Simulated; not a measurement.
Consider the substitution at a C–Ge bond: `C=[CH][GeH]1[CH2][CH2]1` + `CCO` → `C=COCC` + `[CH2]1[CH2][GeH2]1`.

Computed with an electronic-structure code on PBE0-D4/def2-TZVP structures; ΔE is electronic, products minus reactants. CBS: MP2 limit from def2 TZ/QZ plus the TZ coupled-cluster correction, frozen cores. Functionals use def2-TZVPP. B3LYP here is the variant with VWN-RPA as its local correlation; programs differ in this. For Ge outer-core shells are correlated without core-valence functions, which leaves a few kJ/mol of doubt a bond. Scalar relativity is left out up to krypton. One conformer a species, not always the lowest.

```json
{"level": "PBE-D4", "ΔE (kJ/mol)": "15.7", "difference from CCSD(T)/CBS": "-13.2"}
{"level": "PBE0-D4", "ΔE (kJ/mol)": "18.1", "difference from CCSD(T)/CBS": "-10.8"}
{"level": "B3LYP-D4", "ΔE (kJ/mol)": "17.7", "difference from CCSD(T)/CBS": "-11.2"}
{"level": "PBE", "ΔE (kJ/mol)": "14.4", "difference from CCSD(T)/CBS": "-14.5"}
{"level": "r2SCAN", "ΔE (kJ/mol)": "13.8", "difference from CCSD(T)/CBS": "-15.1"}
{"level": "PBE0", "ΔE (kJ/mol)": "16.8", "difference from CCSD(T)/CBS": "-12.1"}
{"level": "B3LYP", "ΔE (kJ/mol)": "15.6", "difference from CCSD(T)/CBS": "-13.3"}
{"level": "HF/def2-TZVPP", "ΔE (kJ/mol)": "18.3", "difference from CCSD(T)/CBS": "-10.6"}
{"level": "MP2/def2-TZVPP", "ΔE (kJ/mol)": "31.7", "difference from CCSD(T)/CBS": "2.8"}
{"level": "CCSD/def2-TZVPP", "ΔE (kJ/mol)": "27.9", "difference from CCSD(T)/CBS": "-1.0"}
{"level": "CCSD(T)/def2-TZVPP", "ΔE (kJ/mol)": "28.0", "difference from CCSD(T)/CBS": "-0.9"}
{"level": "HF/def2-QZVPP", "ΔE (kJ/mol)": "17.4", "difference from CCSD(T)/CBS": "-11.5"}
{"level": "MP2/def2-QZVPP", "ΔE (kJ/mol)": "32.0", "difference from CCSD(T)/CBS": "3.1"}
{"level": "SCS-MP2/def2-QZVPP", "ΔE (kJ/mol)": "30.2", "difference from CCSD(T)/CBS": "1.3"}
{"level": "MP2/CBS(def2)", "ΔE (kJ/mol)": "32.7", "difference from CCSD(T)/CBS": "3.8"}
{"level": "CCSD/CBS(def2)", "ΔE (kJ/mol)": "28.9", "difference from CCSD(T)/CBS": "0.0"}
{"level": "CCSD(T)/CBS", "ΔE (kJ/mol)": "28.9", "difference from CCSD(T)/CBS": "0"}
```

Largest T1 diagnostic among the species: 0.012.

In def2-TZVPP, CCSD(T) changes the Hartree–Fock value by +9.6 kJ/mol (the triples alone add +0.1 kJ/mol) and MP2 changes it by +13.4 kJ/mol.

CCSD(T)/CBS has its own doubt, a few kJ/mol and more with outer-core shells, so smaller differences from it don't rank the levels.

Wall times of runs on species here (9 to 13 atoms): PBE-D4/def2-TZVPP single point (4 runs), 2.1 to 3 s each on 2 to 4 threads, plus one NVIDIA H100 GPU for one of the runs; B3LYP-D4/def2-TZVPP single point (4 runs), 2.5 to 4.9 s each on 2 to 4 threads, plus one NVIDIA H100 GPU for one of the runs; MP2/def2-QZVPP single point (4 runs), 4.5 to 27 s each on 2 to 4 threads, plus one NVIDIA H100 GPU for one of the runs; PBE0-D4/def2-TZVP vibrational analysis (3 runs), 63 s to 2.7 min each on 2 to 4 threads. They ran on AMD EPYC 7R13 or Arm Neoverse V1 (where recorded). Some hosts and some GPUs were shared, and the program was a development build.
